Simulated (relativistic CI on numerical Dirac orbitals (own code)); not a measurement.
Slater and spin-orbit integrals, Bk⁴⁸⁺

These numbers are calculated, not measured: Dirac-Coulomb-Breit CI, KLI orbitals optimised for each configuration, a model potential for QED, unscaled Slater integrals (own radial code, finite nucleus).

Slater integrals F^k, G^k are unscaled and averaged over j, outside the closed core [Ar] 3d10; ζ comes from projecting the Hamiltonian with its Breit term on Σ l·s of the shell.

- 4s2 4p6 4d10 4f3: F^2(4f,4f) = 383060, F^4(4f,4f) = 251410, F^6(4f,4f) = 184440, ζ(4f) = 45965 cm⁻¹; <r>(4f) = 0.2782, <r^2>(4f) = 0.08779 (bohr units).
- 4s2 4p6 4d9 4f4: ζ(4d) = 220000, F^2(4f,4f) = 382500, F^4(4f,4f) = 251030, F^6(4f,4f) = 184150, F^2(4d,4f) = 335380, F^4(4d,4f) = 217550, G^1(4d,4f) = 335610, G^3(4d,4f) = 233840, G^5(4d,4f) = 172530, ζ(4f) = 45664 cm⁻¹; <r>(4d) = 0.3003, <r^2>(4d) = 0.1033, <r>(4f) = 0.2785, <r^2>(4f) = 0.08802 (bohr units).
- 4s2 4p6 4d10 4f2 5s: F^2(4f,4f) = 385490, F^4(4f,4f) = 253100, F^6(4f,4f) = 185710, ζ(4f) = 46648, G^3(4f,5s) = 49364 cm⁻¹; <r>(4f) = 0.2767, <r^2>(4f) = 0.08682, <r>(5s) = 0.4963, <r^2>(5s) = 0.2753 (bohr units).

Averages of the first 10 configurations, taken without configuration mixing, which lowers the lowest level and can move excited configurations by several eV; other configurations of the list can lie among them:

| Configuration | Parity | States | Average energy above the lowest level (eV) |
| --- | --- | --- | --- |
| 4s2 4p6 4d10 4f3 | odd | 364 | 44.1 |
| 4s2 4p6 4d9 4f4 | even | 10010 | 418.0 |
| 4s2 4p6 4d10 4f2 5s | even | 182 | 521.6 |
| 4s2 4p5 4d10 4f4 | odd | 6006 | 867.8 |
| 4s2 4p6 4d10 4f2 5p | odd | 546 | 699.7 |
| 4s2 4p6 4d10 4f 5s2 | odd | 14 | 1016.3 |
| 4s 4p6 4d10 4f4 | even | 2002 | 1292.3 |
| 4s2 4p6 4d10 4f 5s 5p | even | 168 | 1190.1 |
| 4s2 4p6 4d9 4f3 5s | odd | 7280 | 891.4 |
| 4s2 4p6 4d10 4f2 5d | even | 910 | 891.3 |

The calculation behind this took 1.9 s of wall time on one thread (processor not recorded).
